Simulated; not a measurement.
The numbers below are computed, except where a source is named.
Task: Coulomb parameter of the 5f shell of the thorium ion Th2+ in the model configuration [Rn] 5f1 6d1, as a second difference U = [E(n + 0.5) + E(n - 0.5) - 2 E(n)] / (0.5)^2 with all orbitals relaxed. "Bare": the charge of the atom changes with n. "Screened": the 6d shell takes up the change at fixed total charge, which measures U(5f,5f) + U(6d,6d) - 2 U(5f,6d). Level of theory: scalar-relativistic Kohn-Sham, PBE, spin-unpolarised, spherical densities, finite nucleus; Fermi nuclear charge, rms radius 5.7848 fm (a radial shooting solver on a logarithmic mesh with Libxc functionals). Estimate both.

Result: U(bare) = 11.180 eV, U(screened by 6d) = 1.622 eV, against the Slater integral F0(5f,5f) = 15.125 eV with frozen orbitals.

Timing: 5 timed runs behind this needed 0.16 to 0.17 s of wall time each (median 0.17 s), on one thread (processor not recorded).
